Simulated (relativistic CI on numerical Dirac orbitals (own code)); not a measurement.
**Pa¹⁹⁺: q coefficients and field-shift factors**

These numbers are calculated, not measured: Dirac-Coulomb-Breit CI, separate exchange-only KLI orbitals for each configuration, derivatives by finite differences, unscaled Slater integrals, QED left out (own radial code, finite nucleus).

Configurations in the expansion (outside the closed core [Kr] 4d10 4f14): 5s²5p⁶5d⁴, 5s²5p⁶5d³5f, 5s²5p⁵5d⁵, 5s²5p⁶5d³6s, 5s5p⁶5d⁵, 5s²5p⁶5d²6s², 5s²5p⁶5d³6d, 5p⁶5d⁶. Levels of other configurations are missing.

With x = (α/α₀)² − 1 an excitation energy changes as ω = ω₀ + qx; K = 2q/ω₀ is the relative enhancement. Terms are leading LS components, so labels can repeat. The field-shift factor is F = δν/δ⟨r²⟩ for the transition from the lowest level.

Lowest level 5s²5p⁶5d⁴ ³P0.

| Level | ω₀ (cm⁻¹) | q (cm⁻¹) | F (GHz/fm²) |
| --- | --- | --- | --- |
| 5s²5p⁶5d⁴ ⁵D1 | 57210.6 | 73020 | 8.04 |
| 5s²5p⁶5d⁴ ⁵D2 | 80815.9 | 83770 | 9.23 |
| 5s²5p⁶5d⁴ ³F4 | 81846.4 | 72890 | 8.35 |
| 5s²5p⁶5d⁴ ⁵D3 | 88412.1 | 80780 | 8.77 |
| 5s²5p⁶5d⁴ ⁵D0 | 131698.1 | 143400 | 14.6 |
| 5s²5p⁶5d⁴ ⁵D2 | 136948.6 | 134000 | 15.5 |
| 5s²5p⁶5d⁴ ⁵D4 | 138239.4 | 145900 | 16.4 |
| 5s²5p⁶5d⁴ ⁵D3 | 141029.9 | 142800 | 15.5 |
| 5s²5p⁶5d⁴ ³H5 | 150829.1 | 143500 | 16.7 |
| 5s²5p⁶5d⁴ ³P1 | 155064.4 | 147200 | 16.5 |
| 5s²5p⁶5d⁴ ³H6 | 157773.2 | 144100 | 17.4 |
| 5s²5p⁶5d⁴ ³F3 | 164711.2 | 141700 | 15.2 |
| 5s²5p⁶5d⁴ ³G4 | 165092.0 | 146000 | 15.7 |

At this charge energies of transitions that change n are usually good to better than 1 %, and those within a shell (Δn = 0) to a few per cent. Terms inside the open d or f shell come out 10 to 20 % too wide with unscaled integrals.

(1) Which transition from the lowest level has the largest |K|?

Results:

(1) 5s²5p⁶5d⁴ ⁵D1 at 57210.6 cm⁻¹, K = 2.55.
